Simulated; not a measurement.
NO$_{2}$, charge -1, singlet, at a GFN2-xTB geometry (a state made from the parent by changing its charge) (a gas-phase anion, which may not be bound at this level); B3LYP/def2-SVP.

Here is a job for the program.
Input:
```yaml
crystal:
  periodic: [false, false, false]
  atoms:
    - {symbol: O, position_ang: [1.08426907, -0.21140789, -0.00015868]}
    - {symbol: N, position_ang: [0.00420718, 0.46024537, 0.01152242]}
    - {symbol: O, position_ang: [-1.08795035, -0.19130681, -0.00992344]}
basis:
  gaussian:
    orbitals: def2-SVP
hamiltonian:
  xc: b3lyp
total_charge: -1
```

The log (banner, timings and long lists left out):

```
Functional definition: B3LYP
402 factors; integrals over basis functions are off by at most 7.6e-4 eV
mean field evaluation 1: about -5575.3587 eV, gradient 3.4e1 eV
mean field evaluation 2: about -5570.7840 eV, gradient 6.2e1 eV
mean field evaluation 4: about -5577.3416 eV, gradient 1.2e0 eV
mean field evaluation 8: about -5577.3436 eV, gradient 2.0e-3 eV
mean field -5577.34360589 eV, -204.9635970571 hartree, gradient 2.4e-6 eV, S^2 0.000000; 0 other end points of the search recorded, 0 dependent functions left out
reference -5577.34370017 eV, -204.9636005219 hartree; 12, 12 occupied and 30, 30 virtual orbitals, 402 factors
Total energy: -5577.34370017 eV, -204.9636005219 hartree
```
